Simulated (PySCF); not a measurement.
## Simulated absorption spectrum

C₅H₁₅AlO.
SMILES with atom numbers: `[CH3:1][CH:2]([CH3:3])[CH2:4][O+:5]([CH3:6])[AlH3-:7]` (hydrogens: H8, H9, H10 on C1; H11 on C2; H12, H13, H14 on C3; H15, H16 on C4; H17, H18, H19 on C6; H20, H21, H22 on Al7)

Geometry (PBE0-D3(BJ)/def2-SVP, Å), atoms numbered from 1 in this order:
```xyz
22
C5H15AlO angstrom
C     -1.307   -1.163   -0.516
C     -1.126    0.306   -0.159
C     -2.380    0.906    0.466
C      0.048    0.534    0.778
O      1.285    0.045    0.238
C      1.857   -1.092    0.865
Al     2.063    0.812   -1.425
H     -2.165   -1.294   -1.193
H     -0.422   -1.562   -1.034
H     -1.498   -1.774    0.383
H     -0.905    0.862   -1.088
H     -3.238    0.807   -0.214
H     -2.642    0.393    1.407
H     -2.253    1.977    0.689
H     -0.116    0.033    1.746
H      0.191    1.610    0.963
H      2.046   -0.879    1.929
H      1.195   -1.965    0.767
H      2.812   -1.289    0.363
H      3.615    0.593   -1.079
H      1.441    2.287   -1.305
H      1.443   -0.148   -2.556
```

Method: TDDFT CAM-B3LYP/def2-SVPD, vertical, gas phase, core orbitals frozen in the response in PySCF 2.14.0, density-fitted response routines.

Broadening: Gaussians 0.3 eV wide at half height, area fixed by f = 4.319×10⁻⁹ ∫ε dν̃. The width is an assumption, not a result. The curve ends short of the highest state used, and states not computed would add to its high-energy end.

E (eV), ε (L mol⁻¹ cm⁻¹) and a bar:
```
     6.18          1 
     6.22          3 
     6.27          9 
     6.31         22 
     6.36         54 
     6.40        101 
     6.45        195 
     6.49        297 #
     6.54        450 #
     6.58        578 #
     6.63        727 ##
     6.67        827 ##
     6.72        924 ##
     6.76        975 ##
     6.81       1020 ##
     6.85       1078 ##
     6.90       1301 ###
     6.94       1745 ####
     6.99       2849 ######
     7.03       4260 ##########
     7.08       6596 ###############
     7.12       8674 ####################
     7.17      11053 #########################
     7.21      12450 ############################
     7.26      13306 ##############################
     7.30      13236 ##############################
     7.34      12538 ############################
     7.39      10921 #########################
     7.43       9203 #####################
     7.48       6856 ###############
     7.52       5089 ###########
     7.57       3295 #######
     7.61       2272 #####
     7.66       1478 ###
     7.70       1176 ###
     7.75       1195 ###
```

Task: Where are the band maxima, and which computed states make them?

Result: 170 nm (7.28 eV), ε about 13000, made up of S3 (56%) and S4 (43%) (ε in L mol⁻¹ cm⁻¹; maxima over ε = 5, shares over 10%). At its high-energy end, 7.75 eV, the curve is still rising (ε about 1200, from S5, S6 and S7). The states used: S1 6.63 eV (f 0.0056); S2 6.83 eV (f 0.0084); S3 7.20 eV (f 0.101); S4 7.38 eV (f 0.088); S5 7.62 eV (f 0.0080); S6 7.99 eV (f 0.035); S7 8.11 eV (f 0.086); S8 8.23 eV (f 0.078); S9 8.28 eV (f 0.027); S10 8.35 eV (f 0.114).

Task: Coming from long wavelengths, where does ε first pass 100 L mol⁻¹ cm⁻¹?

Result: At about 194 nm (6.40 eV), 0.23 eV below S1.

Task: What would ε be at 7.28 eV, the highest of these maxima, with half the width (0.15 eV)?

Result: About 12900 L mol⁻¹ cm⁻¹ against 13400, a factor of about 1.0; a lone state at its own centre would give exactly 2.

Task: On this curve, what absorbance would a 10⁻³ mol/L sample give at 193 nm over a 1 cm path?

Result: 193 nm is 6.424 eV, where ε is about 140 L mol⁻¹ cm⁻¹, so A = ε c l ≈ 0.14 (Beer–Lambert, with the gas-phase spectrum and the assumed width).

The vertical ionisation energy (ΔSCF) is 9.58 eV, 1.23 eV above S10.

The run took 5.2 min (with the writing of density and orbital grids) on one thread, Arm Neoverse V1 (aarch64), no GPU (shared host), and the process peaked at 1.2 GiB of memory.

One conformer stands for the species.
